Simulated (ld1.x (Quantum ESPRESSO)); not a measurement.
# LDA (PZ) RRKJ dataset for manganese (Mn), scalar-relativistic all-electron reference.

* Element: manganese
* Generator: ld1.x (Quantum ESPRESSO) 7.5
* Type: norm-conserving RRKJ (Kleinman–Bylander form)
* Functional: LDA (PZ)
* Relativity: scalar-relativistic
* Frozen core: [Ne]
* Valence charge: 15
* Reference configuration: 3s2 3p6 3d5 4s2 4p0
* Partial waves: 3s (bound): rc 0.90 bohr; 3p (bound): rc 0.90 bohr; 4f channel at 0.4 Ry: rc 1.60 bohr; 3d (bound): rc 1.65 bohr
* Local potential: the d channel
* Core correction: none
* rho0: 0.02

Occupied shells without a wave of their own: 4s. They enter only through the test configuration that unscreens the potential.

All-electron outer shells of the reference configuration (LDA (PZ), scalar-relativistic, ld1.x):

```json
{"shell": "2s", "level (eV)": "-742.21", "outermost node (bohr)": "0.08", "outermost maximum (bohr)": "0.23"}
{"shell": "2p", "level (eV)": "-629.78", "outermost node (bohr)": "–", "outermost maximum (bohr)": "0.19"}
{"shell": "3s", "level (eV)": "-85.40", "outermost node (bohr)": "0.34", "outermost maximum (bohr)": "0.74"}
{"shell": "3p", "level (eV)": "-54.49", "outermost node (bohr)": "0.31", "outermost maximum (bohr)": "0.75"}
{"shell": "3d", "level (eV)": "-7.01", "outermost node (bohr)": "–", "outermost maximum (bohr)": "0.75"}
{"shell": "4s", "level (eV)": "-5.29", "outermost node (bohr)": "1.06", "outermost maximum (bohr)": "2.47"}
{"shell": "4p", "level (eV)": "-1.47", "outermost node (bohr)": "1.16", "outermost maximum (bohr)": "3.38"}
```

Calculated quality:

| Item | Value |
| --- | --- |
| Cutoffs needed | 180 Ry and 260 Ry (the cutoffs (Ry, on a coarse ladder) from which the occupation-weighted sum of valence levels, in a spherical-Bessel basis at the reference potential, stays within 10 and 1 mRy of its value at 400 Ry) |
| Ghost test | no extra level below or beside the all-electron valence levels (s, p, f, d tested) (spherical-Bessel basis up to 400 Ry, 20 bohr box) |
| Largest excitation error | +2036 meV (all-electron minus pseudo) for 3s2 3p6 3d3 4s0 4p0, out of 7 test configurations |

The potential misses its own reference levels by up to 0.3 eV.

Generation and tests took about 3.1 s on one core of a shared server CPU.
